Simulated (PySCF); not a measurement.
Substituent effects on chemical shifts

Parent skeleton `[BH2:1][AsH2:2]`; one hydrogen on atom 1 is replaced by X. Hydrogens on one atom are averaged.

PySCF 2.14.0 with density-fitted response routines calculation with GIAO PBE0/pcSseg-1 shieldings and geometry: PBE0-D3(BJ)/def2-SVP; single conformer, gas phase, rapidly exchanging positions averaged, non-relativistic Hamiltonian.

References, each an isolated molecule treated in the same way: 11B (σref 100.73) against BF3·OEt2; 75As (σref 1910.42) against AsH3; 1H (σref 31.27) vs TMS.

Parent (X = H): B1 104.8, As2 235.7, H(B1) 9.67, H(As2) 3.81 ppm. Effects are Δδ = δ(X) − δ(H), positive for deshielding.

Known members:
```csv
X,B1,As2,H(B1),H(As2)
cBu,-0.7,-70.0,-0.52,-0.62
OSiH3,-39.3,-137.9,-2.75,-1.26
CH3,-0.3,-40.9,-0.38,-0.52
```

Four more derivatives gave (Δδ, ppm):
| compound | B1 | As2 | H(B1) | H(As2) |
| --- | --- | --- | --- | --- |
| 1 | +11.7 | -91.1 | +1.70 | -0.42 |
| 2 | -57.0 | -158.3 | -3.89 | -1.71 |
| 3 | -0.2 | -60.7 | -0.53 | -0.64 |
| 4 | -41.5 | -145.4 | -2.69 | -1.37 |

Task: Their substituents are BH2, C2H5, NHCH3, OGeH3. Which is which?

Result: 1: X = BH2 (BB[AsH2]); 2: X = NHCH3 (CNB[AsH2]); 3: X = C2H5 (CCB[AsH2]); 4: X = OGeH3 ([GeH3][O]B[AsH2]).

Run times: 8 timed runs behind this (PBE0/pcSseg-1 NMR shielding; inputs of 6 to 16 atoms) needed 3 to 25 s of wall time each (median 10 s), on one thread (processor not recorded).
